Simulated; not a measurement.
Values are calculated unless marked as measured or tabulated.
All-electron atom: Rb3+ in [Ar] 3d9.75 4s2 4p4 4d0.25 (fractional occupations, a model configuration). Level of theory: scalar-relativistic Kohn-Sham, MS2 meta-GGA, spin-unpolarised, spherical densities, finite nucleus; meta-GGA in the generalised Kohn-Sham scheme; Fermi nuclear charge, rms radius 4.2036 fm (a radial shooting solver on a logarithmic mesh with Libxc functionals).

X-ray form factor f0, the Fourier transform of the density (f0(0) = 34):

sin(theta)/lambda (1/angstrom),f0 (electrons)
0.05,33.592
0.1,32.452
0.15,30.798
0.2,28.886
0.25,26.936
0.3,25.090
0.4,21.909
0.5,19.321
0.6,17.084
0.8,13.231
1,10.266
1.25,7.885
1.5,6.562
2,5.192

Run time: the run behind this took 0.11 s (wall time) on one thread (processor not recorded).
